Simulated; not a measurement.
Species: P2H3, charge 0, multiplicity 2. It need not be the lowest isomer of its formula. SMILES: [PH]P

Atoms: P1, P2, H3, H4, H5. Bonds: P1-P2, P1-H3, P2-H4, P2-H5.

Optimised bond lengths (Å) and angles (degrees) at several levels: SVWN5/def2-TZVP with the program; PBE/def2-TZVP with the program; B3LYP-D3(BJ)/def2-TZVP with the program; wB97X-V/def2-TZVP with the program; MP2/def2-TZVP with the program.

```csv
coordinate,SVWN5/def2-TZVP,PBE/def2-TZVP,B3LYP-D3(BJ)/def2-TZVP,wB97X-V/def2-TZVP,MP2/def2-TZVP
P1-P2,2.144,2.184,…,2.167,2.185
P1-H3,1.437,1.437,…,1.421,1.417
P2-H4,1.432,1.432,…,1.416,1.413
P2-H5,1.428,1.428,…,1.414,1.410
P2-P1-H3,90.8,91.3,…,92.2,92.1
P1-P2-H4,102.3,100.6,…,99.8,99.0
P1-P2-H5,98.2,97.2,…,97.4,96.6
H4-P2-H5,95.8,95.2,…,95.7,95.3
```

Task: Some entries are withheld; supply them.

Result: 
- P1-P2, B3LYP-D3(BJ)/def2-TZVP: 2.189
- P1-H3, B3LYP-D3(BJ)/def2-TZVP: 1.424
- P2-H4, B3LYP-D3(BJ)/def2-TZVP: 1.419
- P2-H5, B3LYP-D3(BJ)/def2-TZVP: 1.416
- P2-P1-H3, B3LYP-D3(BJ)/def2-TZVP: 92.0
- P1-P2-H4, B3LYP-D3(BJ)/def2-TZVP: 100.1
- P1-P2-H5, B3LYP-D3(BJ)/def2-TZVP: 97.1
- H4-P2-H5, B3LYP-D3(BJ)/def2-TZVP: 95.5
